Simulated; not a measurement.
Coupled-cluster diagnostics for Mo(C6H5F)(CO)3 (C9H5FMoO3).

Geometry of the singlet (PBE-D4/def2-SVP):

```tsv
atom	x (Å)	y (Å)	z (Å)
Mo1	-0.476	0.398	-0.333
C2	0.977	0.245	1.523
F3	1.175	1.138	2.500
C4	-0.024	-0.751	1.699
C5	-0.220	-1.700	0.648
C6	0.613	-1.697	-0.512
C7	1.574	-0.655	-0.672
C8	1.796	0.310	0.361
H9	-0.627	-0.761	2.616
H10	-1.005	-2.463	0.755
H11	0.464	-2.442	-1.304
H12	2.181	-0.608	-1.588
H13	2.558	1.094	0.274
C14	-1.050	2.175	0.310
O15	-1.360	3.220	0.728
C16	-2.373	0.003	-0.706
O17	-3.490	-0.264	-0.918
C18	-0.395	1.163	-2.149
O19	-0.318	1.596	-3.231
```

In the def2 sets Mo takes a core potential; there is no spin–orbit coupling. Correlated methods freeze 13 core orbitals; core or outer-core shells of Mo are correlated, in sets that lack core-valence functions.

(1) Estimate the CCSD(T) correlation energy, the shares of MP2 and (T), T1 and the reference's ⟨S²⟩ for: charge 0, singlet, own geometry in def2-SVP; and the rough time on 2 threads of AMD EPYC 7R13 on a shared host and a share (18 GiB) of an NVIDIA H100 80GB HBM3.

Answers

(1) 
```csv
state,basis,correlation (eV),MP2 share (%),(T) share (%),T1,⟨S²⟩ (pure),wall time
"charge 0, singlet, own geometry",def2-SVP,-66.105,97.6,4.9,0.020,0.00 (0.00),9.6 s
```
Customary marks for T1 are 0.02 (closed shells), 0.045 (open shells) and about 0.05 (3d metals). T1 exceeds 0.02 in 1 of 1 rows and 0.045 in 0; the higher it lies, the less the single-reference result can be trusted.
